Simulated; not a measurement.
Species: Ds105+. Configuration: [He] 2s2 2p1. Method: scalar-relativistic Kohn-Sham, LDA (Slater exchange, Perdew-Wang correlation), spin-polarised, spherical densities, finite nucleus; open shells are filled with parallel spins first (spin-orbit coupling, left out, can overturn this in heavy ions); Fermi nuclear charge, rms radius 6.05 fm (estimated from 0.836 A^(1/3) + 0.57 fm); computed with a radial shooting solver on a logarithmic mesh with Libxc functionals.

Normalised radial functions P(r) = r R(r), r in bohr:

r          2p down
0.0007654   0.0553
0.0008493   0.0648
0.0009424   0.0759
0.001046    0.0889
0.00116     0.1041
0.001287    0.1218
0.00144     0.1443
0.001598    0.1688
0.001773    0.1973
0.001967    0.2306
0.002183    0.2692
0.002422    0.3141
0.002688    0.3662
0.002982    0.4265
0.003309    0.4961
0.003672    0.5763
0.004074    0.6684
0.004521    0.7738
0.005016    0.8940
0.005566    1.0304
0.006176    1.1845
0.006853    1.3575
0.007604    1.5504
0.008437    1.7637
0.009362    1.9976
0.01039     2.2513
0.01153     2.5229
0.01289     2.8321
0.01431     3.1299
0.01587     3.4315
0.01761     3.7286
0.01954     4.0112
0.02169     4.2674
0.02406     4.4838
0.0267      4.6464
0.02963     4.7412
0.03287     4.7554
0.03648     4.6793
0.04047     4.5076
0.04491     4.2407
0.04983     3.8862
0.05529     3.4588
0.06135     2.9802
0.06808     2.4769
0.07554     1.9779
0.08382     1.5108
0.093       1.0984
0.1032      0.7561
0.1154      0.4724
0.1281      0.2844
0.1421      0.1588
0.1577      0.0816
0.175       0.0382
0.1942      0.0161
0.2154      0.0061
0.239       0.0020
0.2652      0.0006
0.2943      0.0001
0.3266      0.0000

2p down (empty): eigenvalue -42159 eV, 0 radial nodes, <r> = 0.0410 bohr, 90 % of the charge inside 0.0671 bohr.

Time and hardware: the calculation behind this took 0.09 s of wall time on one thread (processor not recorded).
